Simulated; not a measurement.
The structure below was handed to an optimiser as a first guess. TiH3, start shape: T-shaped.

```xyz
4

Ti    -0.4588     0.0000     0.0000
H     -0.4588     0.0000     1.8353
H     -0.4588     0.0000    -1.8353
H      1.3765     0.0000     0.0000
```
Charge 0, spin multiplicity 2.

### Question
Describe the outcome of relaxing it with frozen-core CCSD(T)/def2-TZVP, unrestricted.

### Answer
After 6 energy evaluations the energy has fallen by 21.6 kcal/mol and the intended bonds are there, in a shape that is trigonal planar. The end point (D3h): minimum.

Final geometry:
```xyz
4

Ti     0.0004     0.0000     0.0000
H     -0.8660     0.0000     1.4989
H     -0.8660     0.0000    -1.4989
H      1.7317     0.0000     0.0000
```

At the end point <S²> of the reference = 0.77. Frozen core orbitals: 5, fewer than the noble-gas cores hold. The multiplicity was held at 2; other spin states were not compared, and one may lie lower. Bonds are judged by distance (1.2 times the sum of covalent radii, 1.32 for bridging hydrogen, 1.5 where pieces are held stiffly; atoms across a flat four-ring of two O, N, S or halogen bridges, and doubly bridged s-block atoms, are not joined).
